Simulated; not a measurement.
The numbers below are computed, except where a source is named.
Correlation energies from several functionals, in hartree. Species: Zn [Ar] 3d10 4s2; B3+ [He]; Fr [Rn] 7s1; Ar [Ar]; Cr [Ar] 3d5 4s1. Level of theory: non-relativistic Kohn-Sham, LDA (Slater exchange, Perdew-Wang correlation), spin-polarised, spherical densities, point nucleus (a radial shooting solver on a logarithmic mesh with Libxc functionals). Every spin shell is full or empty, so the densities are truly spherical. Functionals are evaluated on that one density, not self-consistently.

functional	Zn	B3+	Fr	Ar	Cr
PW92	-2.6528	-0.16219	-9.0785	-1.4232	-1.9370
VWN5	-2.6652	-0.16307	-9.1144	-1.4296	-1.9468
PZ	-2.6488	-0.16150	-9.0891	-1.4212	-1.9269
Wigner	-1.5848	-0.10589	-4.6672	-0.92980	-1.1090
PBEsol	-1.6076	-0.059452	-6.0037	-0.81653	-1.1354
LYP	-1.4306	-0.049847	-4.7048	-0.75160	-1.0085
P86	-1.5946	-0.052607	-6.0360	-0.79889	-1.1160
OP (B88)	-1.3756	-0.069128	-4.6139	-0.72556	-0.96771
revTPSS	-1.4290	-0.049777	-5.4090	-0.72498	-1.0016
SCAN	-1.4257	-0.042292	-5.4011	-0.69222	-0.99240
r2SCAN	-1.4347	-0.042292	-5.4215	-0.69880	-1.0012
B95	-1.6755	-0.060116	-6.6749	-0.81495	-1.1535
Tao-Mo	-1.3356	-0.032206	-5.2483	-0.64897	-0.92340

Run times: 5 timed runs behind this took 0.1 to 0.43 s of wall time each (median 0.24 s), on one thread (processor not recorded).
